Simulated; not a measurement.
System: Si2H, net charge -1, singlet state, in the linear Si-Si-H geometry (not the hydrogen-bridged form that is this anion's ground state). 
Structure (B3LYP-D3(BJ)/def2-TZVP minimum search):
SMILES: [Si-]#[SiH]
```xyz
3

Si     0.0000     0.0000    -1.1290
Si     0.0000     0.0000     0.9534
H      0.0000     0.0000     2.4583
```
Charge -1, spin multiplicity 1.

Basis-set convergence of Hartree-Fock and CCSD(T) correlation energies (hartree) with the program. Cores are frozen in MP2, double hybrids, RPA and coupled cluster. Open shells: UHF or UKS. Spin-orbit coupling is left out. Non-relativistic. This anion needs diffuse functions, which these sets lack.

In all three basis sets the restricted Hartree-Fock reference is not the lowest determinant (it is unstable towards a spin-unrestricted one); E(HF) is that of the restricted solution.  The program attaches cautions to coupled-cluster runs of this state: large difference.

```json
[
 {"basis": "def2-SVP", "functions": "41", "E(HF)": "-578.16077", "E(corr, CCSD(T))": "-0.23275"},
 {"basis": "def2-TZVPP", "functions": "98", "E(HF)": "-578.36562", "E(corr, CCSD(T))": "-0.28543"},
 {"basis": "def2-QZVPP", "functions": "170", "E(HF)": "?", "E(corr, CCSD(T))": "?"}
]
```

Question: Complete the blanks.

Answer: 
- def2-QZVPP, E(HF): -578.38490
- def2-QZVPP, E(corr, CCSD(T)): -0.29927
